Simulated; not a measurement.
Values are calculated unless marked as measured or tabulated.
Coherent X-ray form factor from a spherical all-electron density. Level of theory: scalar-relativistic Kohn-Sham, BLYP, spin-polarised, spherical densities, finite nucleus; Fermi nuclear charge, rms radius of each element as measured or else 0.836 A^(1/3) + 0.57 fm (a radial shooting solver on a logarithmic mesh with Libxc functionals).

sin(theta)/lambda (1/angstrom)  f0 (electrons)
0.05                                    48.945
0.1                                     48.780
0.15                                    48.508
0.2                                     48.131
0.25                                    47.652
0.3                                     47.077
0.4                                     45.660
0.5                                     43.935
0.6                                     41.964
0.8                                     37.558
1                                       32.973
1.25                                    27.650
1.5                                     23.250
2                                       17.510

The species is in the configuration that NIST lists as its ground one. Which atom or ion scatters so?

Answer. The protactinium ion Pa42+, [Kr] 4d10 4f3. Extrapolating in s^2 from the first two rows gives f0(0) = 49.0, near the electron count 49; among species with that count, the fall with angle is slower the higher Z, and the table is that of Z = 91; from so few rows the species is fixed only to a neighbour or two.

The run behind this took 0.25 s (wall time) on one thread (processor not recorded).
